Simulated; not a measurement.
La XLVIII, 10 electrons, occupied as [He] 2p6 3p2 (not the ground configuration).

Calculated with a radial shooting solver on a logarithmic mesh with Libxc functionals: Dirac Kohn-Sham, Wu-Cohen GGA, spin-unpolarised, spherical densities, finite nucleus; open shells fill j = l - 1/2 first; Fermi nuclear charge, rms radius 4.855 fm.

Energy parts (eV):
| part | energy |
|---|---|
| total | -159035.57 |
| kinetic | 171928.72 |
| electron-nucleus | -342491.96 |
| Hartree | 13920.10 |
| exchange-correlation | -2392.42 |

Orbitals (lengths in bohr, moments of r in powers of bohr):
| orbital | occ. | eigenvalue (eV) | <r> |
|---|---|---|---|
| 1s1/2 | 2 | -42378.95 | 0.02503 |
| 2p1/2 | 2 | -9199.357 | 0.08720 |
| 2p3/2 | 4 | -8759.160 | 0.09289 |
| 3p1/2 | 2 | -3818.279 | 0.2333 |
| 3p3/2 | 0 | -3699.281 | 0.2416 |

The highest occupied level is 3p1/2 at -3818.3 eV. The density falls to 0.001 e/bohr^3 at r = 0.66 bohr. The electron density at the nucleus is 3.052e+05 e/bohr^3. Summed over all electrons, <r^2> = 0.1881 bohr^2, which gives a Langevin (diamagnetic) susceptibility term of -0.149 x 10^-6 cm^3/mol.

The calculation behind this took 0.06 s (wall time) on one thread (processor not recorded).
